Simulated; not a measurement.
Mulliken charges of `[CH3][Ga]([SiH3])[Cl]` from ωB97M-V/def2-TZVPP (PBE0-D4/def2-TZVP geometry).

```
atom   x (Å)   y (Å)   z (Å)  charge (e)
  C1  -0.937   1.573  -0.769      -0.467
 Ga2  -0.435  -0.285  -0.397       0.421
 Si3   1.256  -1.210   1.048      -0.007
 Cl4  -1.602  -1.765  -1.472      -0.289
  H5  -0.085   2.114  -1.189       0.118
  H6  -1.222   2.078   0.157       0.118
  H7  -1.768   1.614  -1.472       0.131
  H8   1.266  -2.694   1.000       0.000
  H9   1.013  -0.773   2.452      -0.013
 H10   2.597  -0.703   0.644      -0.013
```

**Question.** By hand: the dipole of these point charges (1 e Å = 4.8032 D).

**Answer.** Σ q r = (0.276, 0.389, 0.255) e Å, of length 0.541 e Å = 2.60 D.

**Question.** How does the dipole of the full density compare? (Estimate.)

**Answer.** The calculation gave: (0.215, 0.406, 0.203) e Å, 2.41 D; the point charges give 1.08 times that, at 8° from its direction.

Point charges leave out the atoms' own dipoles, such as those of lone pairs, and Mulliken's split depends on the basis, so the close match here is no proof of good charges.

Wall-clock times of runs on this molecule (10 atoms): PBE0-D4/def2-TZVPP single point, 2.9 s; B97M-V/def2-TZVPP single point, 6 s; PBE0-D4/def2-TZVP relaxation, 15 s; PBE0-D4/def2-TZVP vibrational analysis, 1.7 min. They ran on 4 threads of Intel Xeon Platinum 8581C. The hosts were shared, so the times are rough. The program was a development build.
